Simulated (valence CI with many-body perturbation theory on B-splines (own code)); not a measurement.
**E1 line list for Fr³⁺**

Method: relativistic CI+MBPT: six valence electrons over a frozen Dirac-Fock core [Xe] 4f14 5d10, a basis of 9 s, 9 p, 8 d, 6 f, 3 g, 1 h functions for each j, with the one-electron correlation potential Σ1, the two-electron term Σ2, the three-electron term Σ3, Breit, model QED; selected CI, second order for the rest, scaled by the run's own slope (own B-spline code, finite nucleus).

No measured levels were compared; by estimate levels hold to about 250 cm⁻¹ or 0.2 % of their energy and the worst to 1 %, as in measured heavy ions of charge 2 to 7. Among the levels kept, up to 820 cm⁻¹ of a level comes from second order outside the variational space, and about a tenth of that is noise between levels of different J, which matters for small intervals.

Lines 1 to 50 of 138 in falling wavelength, among levels below 21.548 eV, chosen from the strongest by gf and those to the six lowest levels. Wavelengths and rates use the calculated energies, so an error of 300 cm⁻¹ moves a line at 4849 nm by 15 % and its rate by three times that or more. Electric multipoles are in the length gauge, E1 and E2 with the static RPA response of the core. Weak lines are less certain than strong ones. Lines between different terms over intervals too small for the method are left out, as are lines whose strength nearly cancels. The highest levels of a list are the least certain.

Levels are named by their leading jj configuration (3d3/2^4 stands for four electrons in 3d with j = 3/2), which in mixed levels can hold well under half, so a name can repeat and another be missing. Letters in brackets count levels of one name in rising energy.

```
λ vac (nm)                               Upper                               Lower   A (s⁻¹)  S (a.u.)
      4849      (6s^2 6p1/2 6p3/2^2 6d3/2) J=2      (5f7/2 6s^2 6p1/2^2 6p3/2) J=3  6.95e+01  1.95e-02
      3543      (6s^2 6p1/2^2 6p3/2 7p1/2) J=1  (6s^2 6p1/2 6p3/2^2 6d3/2) J=1 [b]  2.27e+03  1.50e-01
      3531      (6s^2 6p1/2 6p3/2^2 6d3/2) J=4      (5f7/2 6s^2 6p1/2^2 6p3/2) J=4  8.07e+01  1.58e-02
      3475      (5f5/2 6s^2 6p1/2^2 6p3/2) J=2  (6s^2 6p1/2 6p3/2^2 6d3/2) J=1 [a]  5.67e+02  5.87e-02
      3036      (6s^2 6p1/2^2 6p3/2 7p1/2) J=2  (6s^2 6p1/2 6p3/2^2 6d3/2) J=1 [b]  1.29e+03  8.90e-02
      2916      (6s^2 6p1/2^2 6p3/2 7p1/2) J=2      (6s^2 6p1/2 6p3/2^2 6d5/2) J=3  3.22e+02  1.97e-02
      2672      (6s^2 6p1/2 6p3/2^2 6d5/2) J=0      (6s^2 6p1/2^2 6p3/2 7p1/2) J=1  8.71e+02  8.19e-03
      2628      (5f7/2 6s^2 6p1/2^2 6p3/2) J=4      (6s^2 6p1/2 6p3/2^2 6d5/2) J=3  2.28e+02  1.84e-02
      2431      (5f5/2 6s^2 6p1/2^2 6p3/2) J=1  (6s^2 6p1/2 6p3/2^2 6d3/2) J=1 [a]  1.04e+03  2.21e-02
      1949      (6s^2 6p1/2^2 6p3/2 7p1/2) J=1      (6s^2 6p1/2 6p3/2^2 6d3/2) J=0  1.10e+03  1.21e-02
      1931      (6s^2 6p1/2^2 6p3/2 7p1/2) J=2      (6s^2 6p1/2 6p3/2^2 6d3/2) J=2  1.28e+03  2.28e-02
      1707      (5f7/2 6s^2 6p1/2^2 6p3/2) J=2  (6s^2 6p1/2 6p3/2^2 6d3/2) J=1 [b]  3.76e+03  4.61e-02
      1702  (6s^2 6p1/2 6p3/2^2 6d3/2) J=1 [b]      (5f5/2 6s^2 6p1/2^2 6p3/2) J=2  2.66e+03  1.94e-02
      1292      (5f7/2 6s^2 6p1/2^2 6p3/2) J=2      (6s^2 6p1/2 6p3/2^2 6d3/2) J=2  7.27e+02  3.87e-03
      1257      (6s^2 6p1/2 6p3/2^2 6d3/2) J=3      (5f5/2 6s^2 6p1/2^2 6p3/2) J=2  6.74e+02  4.62e-03
      1234      (6s^2 6p1/2 6p3/2^2 6d5/2) J=3      (5f5/2 6s^2 6p1/2^2 6p3/2) J=4  2.23e+03  1.45e-02
      1202      (6s^2 6p1/2 6p3/2^2 6d3/2) J=2      (5f5/2 6s^2 6p1/2^2 6p3/2) J=3  1.21e+03  5.21e-03
     993.1      (6s^2 6p1/2 6p3/2^2 6d5/2) J=3      (5f5/2 6s^2 6p1/2^2 6p3/2) J=3  1.11e+03  3.75e-03
     987.8      (6s^2 6p1/2 6p3/2^2 6d5/2) J=4      (5f5/2 6s^2 6p1/2^2 6p3/2) J=4  1.10e+03  4.69e-03
     987.7      (5f5/2 6s^2 6p1/2^2 6p3/2) J=2            (6s 6p1/2^2 6p3/2^3) J=2  7.68e+04  1.83e-01
     954.9      (6s^2 6p1/2 6p3/2^2 6d5/2) J=1      (5f5/2 6s^2 6p1/2^2 6p3/2) J=1  4.32e+03  5.57e-03
     880.3      (5f5/2 6s^2 6p1/2^2 6p3/2) J=1            (6s 6p1/2^2 6p3/2^3) J=2  2.69e+04  2.72e-02
     864.0      (6s^2 6p1/2^2 6p3/2 7p1/2) J=1  (6s^2 6p1/2 6p3/2^2 6d3/2) J=1 [a]  2.07e+05  1.98e-01
     854.1      (6s^2 6p1/2 6p3/2^2 6d5/2) J=1      (5f5/2 6s^2 6p1/2^2 6p3/2) J=2  1.12e+04  1.04e-02
     835.7      (5f5/2 6s^2 6p1/2^2 6p3/2) J=3      (6s^2 6p1/2^2 6p3/2 6d5/2) J=3  2.83e+04  5.71e-02
     830.2      (6s^2 6p1/2^2 6p3/2 7p1/2) J=2  (6s^2 6p1/2 6p3/2^2 6d3/2) J=1 [a]  7.35e+04  1.04e-01
     829.7      (5f7/2 6s^2 6p1/2^2 6p3/2) J=3            (6s 6p1/2^2 6p3/2^3) J=2  4.39e+05  8.66e-01
     814.1      (6s^2 6p1/2 6p3/2^2 6d3/2) J=3      (5f5/2 6s^2 6p1/2^2 6p3/2) J=3  1.60e+03  2.98e-03
     765.5      (5f5/2 6s^2 6p1/2^2 6p3/2) J=1      (6s^2 6p1/2^2 6p3/2 6d5/2) J=1  7.57e+04  5.03e-02
     717.7      (5f5/2 6s^2 6p1/2^2 6p3/2) J=4      (6s^2 6p1/2^2 6p3/2 6d5/2) J=3  1.97e+05  3.23e-01
     684.5      (5f7/2 6s^2 6p1/2^2 6p3/2) J=2  (6s^2 6p1/2 6p3/2^2 6d3/2) J=1 [a]  4.52e+05  3.57e-01
     678.4      (6s^2 6p1/2 6p3/2^2 6d3/2) J=4      (5f5/2 6s^2 6p1/2^2 6p3/2) J=4  4.99e+03  6.92e-03
     613.6      (5f5/2 6s^2 6p1/2^2 6p3/2) J=2      (6s^2 6p1/2^2 6p3/2 6d5/2) J=3  1.82e+04  1.04e-02
     548.7      (5f7/2 6s^2 6p1/2^2 6p3/2) J=3      (6s^2 6p1/2^2 6p3/2 6d5/2) J=3  1.86e+06  1.06e+00
     531.3      (6s^2 6p1/2^2 6p3/2 7p1/2) J=1            (6s 6p1/2^2 6p3/2^3) J=2  1.11e+05  2.46e-02
     518.3      (6s^2 6p1/2^2 6p3/2 7p1/2) J=2            (6s 6p1/2^2 6p3/2^3) J=2  1.84e+06  6.33e-01
     487.2      (6s^2 6p1/2^2 6p3/2 7p1/2) J=1      (6s^2 6p1/2^2 6p3/2 6d5/2) J=1  2.47e+06  4.24e-01
     476.3      (6s^2 6p1/2^2 6p3/2 7p1/2) J=2      (6s^2 6p1/2^2 6p3/2 6d5/2) J=1  1.20e+07  3.19e+00
     436.5      (5f5/2 6s^2 6p1/2^2 6p3/2) J=2         (6s^2 6p1/2^2 6p3/2 7s) J=1  3.72e+05  7.63e-02
     430.1      (5f5/2 6s^2 6p1/2^2 6p3/2) J=2         (6s^2 6p1/2^2 6p3/2 7s) J=2  1.04e+05  2.03e-02
     424.5      (5f7/2 6s^2 6p1/2^2 6p3/2) J=2      (6s^2 6p1/2^2 6p3/2 6d5/2) J=1  1.88e+07  3.54e+00
     414.2      (5f5/2 6s^2 6p1/2^2 6p3/2) J=1         (6s^2 6p1/2^2 6p3/2 7s) J=1  6.33e+05  6.66e-02
     409.7      (5f5/2 6s^2 6p1/2^2 6p3/2) J=3      (6s^2 6p1/2^2 6p3/2 6d5/2) J=4  2.70e+05  6.42e-02
     408.4      (5f5/2 6s^2 6p1/2^2 6p3/2) J=1         (6s^2 6p1/2^2 6p3/2 7s) J=2  1.70e+04  1.71e-03
     401.6      (5f5/2 6s^2 6p1/2^2 6p3/2) J=3      (6s^2 6p1/2^2 6p3/2 6d5/2) J=2  1.72e+06  3.85e-01
     397.1      (5f7/2 6s^2 6p1/2^2 6p3/2) J=3         (6s^2 6p1/2^2 6p3/2 7s) J=2  9.64e+05  2.09e-01
     392.7      (6s^2 6p1/2^2 6p3/2 7p1/2) J=2      (6s^2 6p1/2^2 6p3/2 6d5/2) J=3  1.19e+07  1.78e+00
     387.0      (5f7/2 6s^2 6p1/2^2 6p3/2) J=4      (6s^2 6p1/2^2 6p3/2 6d5/2) J=3  4.22e+07  1.09e+01
     379.2      (5f5/2 6s^2 6p1/2^2 6p3/2) J=4      (6s^2 6p1/2^2 6p3/2 6d5/2) J=4  8.36e+06  2.02e+00
     363.0      (5f5/2 6s^2 6p1/2^2 6p3/2) J=3      (6s^2 6p1/2^2 6p3/2 6d3/2) J=3  1.04e+07  1.72e+00
```

The run behind this needed 31 min (wall time) on one thread of Intel Xeon at 2.3 GHz. The host was shared with other jobs.
